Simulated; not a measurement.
A nudged elastic band was laid between two geometries of CH$_{4}$Cl$_{2}$Sn (8 atoms, charge 0, multiplicity 1).

These are results of RKS B3LYP-D4/def2-SVP, not measurements.

```
movable images  : 9
climbing image  : yes
spring          : 5.0 eV/Å²
optimiser       : quadratic models (default)
start path      : through a guess of the saddle point
force threshold : 0.05 eV/Å
iteration limit : 50
end points      : relaxed
```

Image 0:

```xyz
8
Properties=species:S:1:pos:R:3
Sn 0.202 -0.040 0.532
H -0.468 -0.210 2.100
C 2.334 0.027 0.279
H 2.764 -0.940 0.575
H 2.545 0.223 -0.781
H 2.749 0.833 0.900
Cl -0.699 1.943 -0.397
Cl -0.621 -1.836 -0.773
```

Image 10:

```xyz
8
Properties=species:S:1:pos:R:3
Sn -1.121 -0.117 0.362
H 1.750 0.080 1.851
C 2.239 0.079 0.863
H 2.001 -0.848 0.322
H 1.909 0.947 0.274
H 3.327 0.139 1.013
Cl -0.750 1.698 -1.184
Cl -0.552 -1.978 -1.066
```

Which bonds break or form, and what moves?

Bonds broken: Sn1–H2, Sn1–C3. Bonds formed: H2–C3. CH4Cl2Sn becomes CH4 + Cl2Sn.

Give the energies along the band, and the barrier.

The run converged. The highest image is number 5 of 0 to 10, 2.64 eV above the first end and 3.60 eV above the last; the last end lies 0.96 eV below the first. Neighbouring images differ by up to 1.9 eV, so the band resolves the path poorly. A vibrational analysis at the climbing image gives one clearly imaginary mode, 1143i cm⁻¹: a first-order saddle point. The orbitals stay closed-shell, which can raise the energy where a bond breaks towards radicals; this wasn't checked here.

```
image  path coordinate (Å)  energy (eV)  Sn1–H2 (Å)  Sn1–C3 (Å)  H2–C3 (Å)
    0                 0.00         0.00        1.71        2.15       3.35
    1                 0.46         0.00        1.71        2.15       3.35
    2                 0.92         0.06        1.71        2.13       3.15
    3                 1.38         0.47        1.71        2.10       2.80
    4                 1.84         1.51        1.68        2.17       2.38
    5                 2.30         2.64        1.70        2.45       2.02
    6                 2.80         1.21        1.88        2.65       1.52
    7                 3.31        -0.73        2.23        2.95       1.13
    8                 3.81        -0.94        2.71        3.34       1.11
    9                 4.32        -0.96        2.99        3.41       1.10
   10                 4.83        -0.96        3.24        3.40       1.10
```

What is the geometry of the highest image?


```xyz
8
Properties=species:S:1:pos:R:3:forces:R:3
Sn -0.316 -0.020 0.598 0.03 0.00 0.01
H 0.748 0.035 1.919 -0.01 0.00 -0.01
C 2.124 0.010 0.439 -0.04 0.02 -0.03
H 2.401 -1.041 0.284 0.01 0.01 0.01
H 2.191 0.611 -0.481 0.00 -0.01 0.00
H 2.703 0.479 1.245 0.01 -0.02 0.02
Cl -0.582 1.875 -0.800 0.00 0.00 0.00
Cl -0.464 -1.949 -0.768 0.00 0.00 0.00
```

The band took 16 iterations and roughly 13 core-minutes.

The run took 6.6 min on 2 threads of Arm Neoverse V2, with other jobs on the host, peak memory 0.22 GiB.
